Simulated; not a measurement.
The numbers below are computed, except where a source is named.
Po XIV, 71 electrons, occupied as [Xe] 4f14 5d3.

Code: a radial shooting solver on a logarithmic mesh with Libxc functionals. Model: scalar-relativistic Kohn-Sham, r2SCAN, spin-polarised, spherical densities, finite nucleus; open shells are filled with parallel spins first (spin-orbit coupling, left out, can overturn this in heavy ions); meta-GGA in the generalised Kohn-Sham scheme; Fermi nuclear charge, rms radius 5.5628 fm.

Energy parts (eV):
| part | energy |
|---|---|
| total | -602359.08 |
| kinetic | 685401.58 |
| electron-nucleus | -1489996.99 |
| Hartree | 212971.40 |
| exchange-correlation | -10735.07 |

Orbitals (lengths in bohr, moments of r in powers of bohr; <r^-3> diverges for s and p1/2; r(max) is where P^2 peaks; r(90%) holds 90 % of the orbital's charge):
\begin{tabular}{lrrrrr}
orbital & occ. & eigenvalue (eV) & <r^-3> & r(max) & r(90%) \\ \hline
1s up & 1 & -93568.52 & - & 0.009479 & 0.0285 \\
1s down & 1 & -93568.54 & - & 0.009479 & 0.0285 \\
2s up & 1 & -17120.56 & - & 0.05523 & 0.102 \\
2s down & 1 & -17119.75 & - & 0.05523 & 0.102 \\
2p up & 3 & -14641.61 & 32580 & 0.04622 & 0.0974 \\
2p down & 3 & -14640.96 & 32590 & 0.04622 & 0.0974 \\
3s up & 1 & -4349.974 & - & 0.1557 & 0.247 \\
3s down & 1 & -4349.835 & - & 0.1557 & 0.247 \\
3p up & 3 & -3641.244 & 7653 & 0.1563 & 0.256 \\
3p down & 3 & -3641.043 & 7652 & 0.1563 & 0.256 \\
3d up & 5 & -2938.456 & 911.7 & 0.1276 & 0.240 \\
3d down & 5 & -2937.953 & 911.6 & 0.1276 & 0.240 \\
4s up & 1 & -1201.510 & - & 0.3493 & 0.529 \\
4s down & 1 & -1200.887 & - & 0.3493 & 0.529 \\
4p up & 3 & -967.9768 & 1911 & 0.3690 & 0.570 \\
4p down & 3 & -967.4385 & 1909 & 0.3691 & 0.570 \\
4d up & 5 & -702.9848 & 203.7 & 0.3741 & 0.612 \\
4d down & 5 & -702.3027 & 203.6 & 0.3743 & 0.612 \\
4f up & 7 & -412.4356 & 42.73 & 0.3342 & 0.666 \\
4f down & 7 & -411.5586 & 42.84 & 0.3342 & 0.664 \\
5s up & 1 & -402.8243 & - & 0.7444 & 1.11 \\
5s down & 1 & -399.0575 & - & 0.7418 & 1.10 \\
5p up & 3 & -331.8098 & 427.6 & 0.8188 & 1.23 \\
5p down & 3 & -327.2597 & 435.6 & 0.8152 & 1.22 \\
5d up & 3 & -246.8560 & 40.16 & 0.9264 & 1.42 \\
5d down & 0 & -241.4529 & 41.00 & 0.9203 & 1.42 \\
\end{tabular}

The highest occupied level is 5d up at -246.86 eV. The density falls to 0.001 e/bohr^3 at r = 2.13 bohr. The spin density at the nucleus is -43.92 e/bohr^3 (1s -0.27, 2s -11.02, 3s 2.51, 4s 17.19, 5s -52.32). For comparison, the ionisation energy in NIST's Atomic Spectra Database is 257 eV (theoretical). In exact Kohn-Sham theory the highest level is minus the ionisation energy; the functional's error, spin-orbit coupling or QED terms that a run lacks, the filling of open shells and the uncertainty of a tabulated value can all part the two. Spin moment in Bohr magnetons: 3. Summed over all electrons, <r^2> = 16.61 bohr^2, which gives a Langevin (diamagnetic) susceptibility term of -13.2 x 10^-6 cm^3/mol. The electron density at the nucleus is 3.486e+06 e/bohr^3 (large components only).

Cost: the calculation behind this took 0.25 s on one thread (processor not recorded).
